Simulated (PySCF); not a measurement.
Point-charge models of `C1SCCP(C1)C[SiH3]` against its computed dipole.

Coordinates (PBE0-D3(BJ)/def2-SVP, Å) and charges (e) from the PBE0/pcSseg-1 density (PySCF):

```csv
atom,x,y,z,Mulliken,IAO,Hirshfeld,ESP-fitted
Si1,3.221,-0.741,0.545,+0.4935,+0.5896,+0.3037,+0.4527
C2,1.907,0.576,0.226,-0.7411,-0.7254,-0.2016,-0.4465
P3,0.234,0.164,0.908,+0.3464,+0.4833,+0.1422,-0.2161
C4,-0.301,-1.158,-0.287,-0.4169,-0.4404,-0.1210,+0.0160
C5,-1.803,-1.401,-0.208,-0.3263,-0.3369,-0.0750,-0.3991
S6,-2.804,-0.025,-0.840,-0.0075,+0.0666,-0.0156,-0.1714
C7,-2.253,1.298,0.275,-0.3295,-0.3377,-0.0754,-0.2620
C8,-0.757,1.573,0.202,-0.4055,-0.4375,-0.1208,+0.0048
H9,4.556,-0.246,0.091,-0.0794,-0.1109,-0.0777,-0.1233
H10,3.291,-1.066,2.002,-0.0672,-0.1104,-0.0774,-0.0993
H11,2.908,-1.995,-0.206,-0.0809,-0.1194,-0.0782,-0.1158
H12,1.855,0.790,-0.857,+0.1680,+0.1451,+0.0401,+0.1403
H13,2.244,1.501,0.726,+0.1789,+0.1612,+0.0452,+0.2016
H14,-0.018,-0.887,-1.319,+0.1469,+0.1351,+0.0316,+0.1021
H15,0.236,-2.085,-0.024,+0.1684,+0.1480,+0.0397,+0.0938
H16,-2.111,-1.632,0.825,+0.1584,+0.1437,+0.0358,+0.1830
H17,-2.091,-2.262,-0.831,+0.1665,+0.1602,+0.0482,+0.1945
H18,-2.830,2.183,-0.038,+0.1659,+0.1599,+0.0479,+0.1594
H19,-2.562,1.058,1.307,+0.1586,+0.1436,+0.0356,+0.1425
H20,-0.463,1.766,-0.844,+0.1466,+0.1356,+0.0314,+0.0643
H21,-0.513,2.472,0.793,+0.1561,+0.1466,+0.0411,+0.0787
```

Problem. Compute μ = Σ q r for each scheme (1 e·Å = 4.803 D) and compare with the dipole of the full density.

Solution. The full density gives (0.86, 0.70, -0.14) D, 1.11 D in size; dipole vectors point from the negative to the positive end.

```
    scheme    μx     μy     μz  size (D)  share of the full size (%)  angle to the full dipole (°)
  Mulliken  1.28  -0.72   1.41      2.04                         183                            80
       IAO  0.60  -0.50   1.58      1.77                         159                            92
 Hirshfeld  0.06   0.09   0.57      0.58                          52                            87
ESP-fitted  0.80   0.71  -0.09      1.07                          96                             3
```

Problem. Which set comes closest?

Solution. Length of the difference vector: ESP-fitted 0.08 D, Hirshfeld 1.22 D, IAO 2.11 D, Mulliken 2.14 D. Closest: ESP-fitted. 

Problem. What is left for the Hirshfeld atoms' own dipoles?

Solution. The Hirshfeld atoms' densities add up to the full density, so μ = Σ q r + Σ (atomic dipoles). The atomic dipoles sum to (0.86, 0.70, -0.14) − (0.06, 0.09, 0.57) = (0.80, 0.61, -0.71) D, 1.22 D in size.

Problem. With the origin at the mean of the coordinates, (0.093, -0.006, 0.117) Å, which are the largest single terms, by size, of the Hirshfeld dipole along the direction of the full one?

Solution. Si1 +2.76, C2 -1.69, H9 -1.23, C5 +0.83, H17 -0.69 D; all 21 atoms together +0.03 D. The single terms depend on the origin, their sum doesn't.

Problem. Give the size of the full dipole in other units.

Solution. 1.11 D = 0.438 au = 0.232 e·Å = 3.71 × 10⁻³⁰ C·m.

One conformer (not necessarily the lowest) at the PBE0-D3(BJ)/def2-SVP geometry, without solvent, vibrations or thermal averaging.

Timing: the PBE0/pcSseg-1 NMR shielding run behind this (21 atoms in its input) took 44 s of wall time on one thread of Arm Neoverse V1, with a peak memory of 1.1 GiB. The host was shared, so the time is rough.
